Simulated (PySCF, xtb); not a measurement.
Ga(F)2(Cl)(OH2) (ClF₂GaH₂O), SMILES O.[F][Ga]([F])[Cl] (of its parts, which are bonded in the computed structure), neutral, multiplicity 1.

xtb with GFN2-xTB at its own geometry gives an orbital gap of 4.98 eV and a dipole moment of 3.99 D.

Geometry optimised at r2SCAN-D4/def2-SVP. The structure was generated by enumeration; whether it is a known compound was not checked.

Problem. What does PySCF with PBE/def2-TZVP give? (Estimate from the structure and the level; the computed values follow.)

Solution. gap 5.70 eV (levels -7.76 and -2.05 eV), dipole 4.13 D.
